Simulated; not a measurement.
Reaction (formal exchange of groups at the Si–N bond): `CN([SiH2]Cl)[SiH2]Cl` + `[CH3][AlH2]` → `[CH3][AlH][SiH2]Cl` + `CN[SiH2]Cl`

Calculated with an electronic-structure code (gas phase, PBE0-D4/def2-TZVP geometries, no zero-point term in ΔE). CBS: MP2 limit from def2 TZ/QZ plus the TZ coupled-cluster correction, frozen cores. This one scheme is used for every species. Functionals use def2-TZVPP. B3LYP here is the variant with VWN-RPA as its local correlation; programs differ in this. Each species was taken in one conformer, which may not be the lowest.

(1) Is it downhill or uphill in electronic energy at CCSD(T)/CBS, and by how much? (Best estimate.)

(2) What do these levels give: PBE-D4, B2PLYP, PBE, r2SCAN, PBE0, B3LYP, HF/def2-TZVPP, CCSD/def2-TZVPP, HF/def2-QZVPP, MP2/def2-QZVPP, SCS-MP2/def2-QZVPP, MP2/CBS(def2)? (Estimate.)

Largest T1 diagnostic among the species: 0.010.

Answers

(1) The calculation gave: Uphill: ΔE = +15.2 kcal/mol.

(2) The calculation gave: PBE-D4 10.1, B2PLYP 14.4, PBE 8.4, r2SCAN 13.0, PBE0 10.0, B3LYP 11.8, HF/def2-TZVPP 15.2, CCSD/def2-TZVPP 15.1, HF/def2-QZVPP 15.6, MP2/def2-QZVPP 17.9, SCS-MP2/def2-QZVPP 17.4, MP2/CBS(def2) 17.7 kcal/mol.

The D4 term adds +2.8 kcal/mol with B3LYP and +1.5 kcal/mol with PBE0; it sums over pairs of atoms, weighted by their polarisabilities, and B3LYP, whose exchange is more repulsive, gets the larger term. From PBE to PBE0 (25 % exact exchange), in def2-TZVPP and without D4, ΔE moves by +1.6 kcal/mol.

Wall-clock times of runs on species here (7 to 13 atoms): PBE-D4/def2-TZVPP single point (4 runs), 1.3 to 7 s each on 2 threads, plus one NVIDIA H100 GPU for one of the runs; CCSD(T)/def2-QZVPP single point, 6.2 min on 2 threads. They ran on AMD EPYC or AMD EPYC 7R13 (where recorded). Some hosts and some GPUs were shared, and the program was a development build.
